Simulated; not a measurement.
Species: Pa. Configuration: [Rn] 5f2 6d1 7s2. Calculated with a radial shooting solver on a logarithmic mesh with Libxc functionals: Dirac Kohn-Sham, BLYP, spin-unpolarised, spherical densities, finite nucleus; open shells fill j = l - 1/2 first; Fermi nuclear charge, rms radius 5.6995 fm.

Spin-orbit splittings of the eigenvalues, e(l+1/2) - e(l-1/2), with zeta = 2 splitting/(2l+1) and mean radii in bohr:

[
 {"shell": "2p", "occ.": "6", "splitting (eV)": "3626", "zeta (eV)": "2417", "<r> j=l-1/2": "0.04660", "<r> j=l+1/2": "0.05669"},
 {"shell": "3p", "occ.": "6", "splitting (eV)": "832.9", "zeta (eV)": "555.3", "<r> j=l-1/2": "0.1406", "<r> j=l+1/2": "0.1588"},
 {"shell": "3d", "occ.": "10", "splitting (eV)": "170.0", "zeta (eV)": "68.01", "<r> j=l-1/2": "0.1370", "<r> j=l+1/2": "0.1424"},
 {"shell": "4p", "occ.": "6", "splitting (eV)": "215.9", "zeta (eV)": "143.9", "<r> j=l-1/2": "0.3242", "<r> j=l+1/2": "0.3605"},
 {"shell": "4d", "occ.": "10", "splitting (eV)": "39.84", "zeta (eV)": "15.93", "<r> j=l-1/2": "0.3579", "<r> j=l+1/2": "0.3689"},
 {"shell": "4f", "occ.": "14", "splitting (eV)": "10.27", "zeta (eV)": "2.934", "<r> j=l-1/2": "0.3597", "<r> j=l+1/2": "0.3652"},
 {"shell": "5p", "occ.": "6", "splitting (eV)": "50.29", "zeta (eV)": "33.52", "<r> j=l-1/2": "0.7116", "<r> j=l+1/2": "0.7910"},
 {"shell": "5d", "occ.": "10", "splitting (eV)": "7.409", "zeta (eV)": "2.964", "<r> j=l-1/2": "0.8918", "<r> j=l+1/2": "0.9204"},
 {"shell": "5f", "occ.": "2", "splitting (eV)": "0.6865", "zeta (eV)": "0.1961", "<r> j=l-1/2": "1.610", "<r> j=l+1/2": "1.685"},
 {"shell": "6p", "occ.": "6", "splitting (eV)": "8.135", "zeta (eV)": "5.423", "<r> j=l-1/2": "1.699", "<r> j=l+1/2": "1.942"},
 {"shell": "6d", "occ.": "1", "splitting (eV)": "0.4479", "zeta (eV)": "0.1792", "<r> j=l-1/2": "3.266", "<r> j=l+1/2": "3.498"}
]

Cost: the calculation behind this took 0.18 s (wall time) on one thread (processor not recorded).
